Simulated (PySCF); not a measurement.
**Substituent effects on chemical shifts**

Parent skeleton `[CH3:1][N+:2]([CH3:3])([CH3:4])[AlH3-:5]`; one hydrogen on atom 5 is replaced by X. Hydrogens on one atom are averaged.

- NMR shieldings at PBE0/pcSseg-1/GIAO
- coordinates at the PBE0-D3(BJ)/def2-SVP level
- program: PySCF
- single conformer, no solvent, relativity neglected, rapidly exchanging positions averaged

Scale: ¹³C (σref 184.41) and ¹H (σref 31.27) vs TMS; ¹⁵N (σref 265.67) against NH3; AlH4- for ²⁷Al (σref 489.28) (reference shieldings calculated alike).

Parent (X = H): C1/C3/C4 47.8, N2 42.3, Al5 84.0, H(C1)/H(C3)/H(C4) 2.41, H(Al5) 4.01 ppm. Effects are Δδ = δ(X) − δ(H), positive for deshielding.

Question: Order these by the shift of N2, most shielded first.
A. X = F
B. X = N-pyrrolidinyl
C. X = vinyl

Answer: C (+0.3 ppm), A (+1.9 ppm), B (+4.1 ppm).

Question: Order these by the shift of H(Al5), most shielded first.
A. X = F
B. X = N-pyrrolidinyl
C. X = vinyl

Answer: B (-0.27 ppm), A (-0.12 ppm), C (+0.01 ppm).

Experimental scales use liquid or dissolved standards, which lie at an offset from isolated NH3 (liquid NH3: subtract about 20 ppm).

Run times: 5 timed runs behind this (PBE0/pcSseg-1 NMR shielding; inputs of 17 to 29 atoms) took 15 s to 1.7 min of wall time each (median 21 s), on one thread of Intel Xeon 6975P-C or Intel Xeon Platinum 8259CL (where recorded). Some hosts were shared, so the times are rough.
